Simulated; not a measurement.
The same ligand exchange along the group B, Ga, In.

Isolated molecules relaxed with PBE0-D4/def2-TZVP; ΔE leaves out vibrations. CBS: MP2 limit from def2 TZ/QZ plus the TZ coupled-cluster correction, frozen cores. This one scheme is used for every species. Elements past krypton have def2 core potentials. For Br, Ga, In outer-core shells are correlated without core-valence functions, which leaves a few kJ/mol of doubt a bond. Scalar relativity is left out up to krypton. Each species was taken in one conformer, which may not be the lowest.

**Question.** Order these by ΔE at CCSD(T)/CBS, lowest first. (Estimate.)
A. `O[CH2][InH][Br]` + NH₃ → `[NH2][InH][Br]` + CH₃OH
B. `OCBBr` + NH₃ → `NBBr` + CH₃OH
C. `O[CH2][GaH][Br]` + NH₃ → `[NH2][GaH][Br]` + CH₃OH

**Answer.** B (-30.3 kcal/mol), C (-16.4 kcal/mol), A (-9.6 kcal/mol).

Largest T1 diagnostic: 0.013, for `[NH2][InH][Br]`.

Wall-clock times of runs on species here: PBE0-D4/def2-TZVP vibrational analysis (8 runs), 7.5 s to 2.4 min each. They ran on 2 to 4 threads of AMD EPYC 7R13 or Arm Neoverse V1 (where recorded). Some shared hosts; development build.
